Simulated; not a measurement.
B(Me)(vinyl)(NH2) (C₃H₈BN), SMILES NB(C)C=C.

The structure is a stationary point at B3LYP-D3(BJ)/def2-SVP. This is a generated structure with no PubChem entry under its InChIKey; it may be hypothetical. One conformer was computed; it need not be the lowest.

Two levels are set side by side: PBE/def2-SVPD and PBE0/def2-SVPD. Energy differences of separate SCF runs at the same geometry; the states with an electron removed or added have multiplicity 2 and 2. Differences are taken from unrounded values.

| quantity | PBE0 | PBE | PBE minus PBE0 |
|---|---|---|---|
| vertical ionisation energy (eV) | 9.48 | 9.30 | -0.18 |
| vertical singlet–triplet gap (eV) | 3.87 | 3.98 | 0.11 |
